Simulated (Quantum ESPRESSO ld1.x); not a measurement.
Ra2+, 86 electrons, occupied as [Rn] (the NIST ground configuration). Method: scalar-relativistic Kohn-Sham, LDA (Slater exchange, VWN5 correlation), spin-polarised, spherical densities, point nucleus; computed with ld1.x of Quantum ESPRESSO 7.5.

X-ray form factor f0, the Fourier transform of the density (f0(0) = 86):

sin(theta)/lambda (1/angstrom),f0 (electrons)
0.05,84.962
0.1,82.127
0.15,78.174
0.2,73.822
0.25,69.574
0.3,65.656
0.4,58.847
0.5,53.025
0.6,47.915
0.8,39.605
1,33.340
1.25,27.250
1.5,22.499
2,16.534

The calculation behind this needed 0.92 s (wall time) on one thread (processor not recorded).
